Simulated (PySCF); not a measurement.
**C2H6F2Ge**

C2H6F2Ge is a small molecule, neutral, singlet. The structure, one conformer, was relaxed in the gas phase by PBE0-D3(BJ)/def2-SVP. No frequency run checks that it is a minimum.

SMILES: C[C](F)(F)[GeH3]

```xyz
11

C    -0.399   -0.281    0.408
C    -0.006   -1.258   -0.665
Ge    0.427    1.533    0.304
F    -1.756   -0.122    0.390
F    -0.088   -0.811    1.629
H     1.077   -1.440   -0.641
H    -0.534   -2.208   -0.490
H    -0.283   -0.872   -1.655
H     0.028    2.187   -1.029
H     1.956    1.389    0.381
H    -0.096    2.360    1.486
```
Atoms count from 1 in this order.

Shieldings: GIAO PBE0/pcSseg-2. Shifts are against computed references at the same level: C TMS (σ 184.1 ppm), H TMS (σ 31.24 ppm). Core levels by delta-SCF with SCAN, pcX-2 on the ionised atom and pcseg-1 elsewhere, spin-free X2C; from the vacuum level, for chosen atoms.

Task: Give the NMR and core-level values of the distinct atoms.

Result: 
```json
{"atoms": "C1", "bonded to": "1 C + 2 F + 1 Ge", "σ (ppm)": "48.9", "δ (ppm)": "135.2", "core level (eV)": "1s 294.87"}
{"atoms": "C2", "bonded to": "1 C + 3 H", "σ (ppm)": "156.9", "δ (ppm)": "27.2", "core level (eV)": "1s 291.34"}
{"atoms": "Ge3", "bonded to": "1 C + 3 H", "σ (ppm)": "1562.3", "δ (ppm)": "-", "core level (eV)": "-"}
{"atoms": "F4 F5", "bonded to": "1 C", "σ (ppm)": "280.9", "δ (ppm)": "-", "core level (eV)": "1s 692.79"}
{"atoms": "H6 H7 H8", "bonded to": "1 C", "σ (ppm)": "29.67", "δ (ppm)": "1.58", "core level (eV)": "-"}
{"atoms": "H9 H10 H11", "bonded to": "1 Ge", "σ (ppm)": "27.22", "δ (ppm)": "4.02", "core level (eV)": "-"}
```

Values are those of this one static structure, with the three H of a rotating XH3 group averaged; atoms that internal rotation interchanges would show their mean in an NMR spectrum.

Task: Which of C1, C2 holds its core electrons tightest, and by how much against the loosest?

Result: C1 (bonded to 1 C + 2 F + 1 Ge), by 3.53 eV over C2 (bonded to 1 C + 3 H).

Task: By CAM-B3LYP/def2-SVPD (TDDFT singlets, Tamm-Dancoff triplets, ionisation by delta-SCF), where does absorption start, and what does vertical ionisation take?

Result: The lowest singlet lies at 7.84 eV (f 0.001), the strongest of the first 6 at 8.56 eV (f 0.229), the lowest triplet at 7.25 eV; vertical ionisation takes 10.75 eV.

Shieldings and excitations lack spin-orbit coupling, which matters at and next to atoms heavier than Zn.

The 3 runs behind this took 120 s in all, one thread each of Arm Neoverse V1 on a shared host, launched as `OMP_NUM_THREADS=1 python cluster_run.py task.json out`.
